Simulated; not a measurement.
Values are calculated unless marked as measured or tabulated.
The astatine anion At- inside a hard spherical wall (all orbitals vanish at R), configuration held at [Rn] and not refilled when levels cross. Code: a radial shooting solver on a logarithmic mesh with Libxc functionals. Model: scalar-relativistic Kohn-Sham, r2SCAN, spin-polarised, spherical densities, finite nucleus; meta-GGA in the generalised Kohn-Sham scheme; Fermi nuclear charge, rms radius 5.5391 fm. Eigenvalues in eV for spin up, with the zero of energy where the potential of the charges vanishes at infinity; a dash marks a level that is unbound or too diffuse for the functional's potential to be trusted. A positive occupied level is held by the wall or, in an anion where self-interaction has pushed it up, behind a barrier. The pressure on the wall is -dE/dV.

| R (bohr) | E (hartree) | kinetic (hartree) | e(5p) | e(5d) | e(6s) | e(6p) | e(7s, empty) | e(6d, empty) | pressure (GPa) |
|---|---|---|---|---|---|---|---|---|---|
| 20 | -22862.7890 | 26102.804 | -112.05 | -33.092 | -12.676 | -0.242 | 2.525 | 3.076 | < 0.0001 |
| 12 | -22862.7888 | 26102.806 | -112.02 | -33.062 | -12.648 | -0.218 | 3.925 | 5.692 | 0.00324 |
| 4 | -22861.8812 | 26106.989 | -100.81 | -22.263 | -3.727 | 10.103 | 37.677 | 28.111 | 185 |
| 3.5 | -22860.9300 | 26110.893 | -94.994 | -16.833 | 1.388 | 16.859 | 57.330 | 39.253 | 535 |
| 2.5 | -22852.8119 | 26141.981 | -68.205 | 8.111 | 32.811 | 58.377 | 164.76 | 100.46 | 7210 |
| 2 | -22834.3546 | 26207.476 | -33.697 | 43.272 | 91.432 | 132.19 | 327.99 | 195.11 | 38100 |

Cost: 6 timed runs behind this took 0.25 to 0.31 s of wall time each (median 0.27 s), on one thread (processor not recorded).
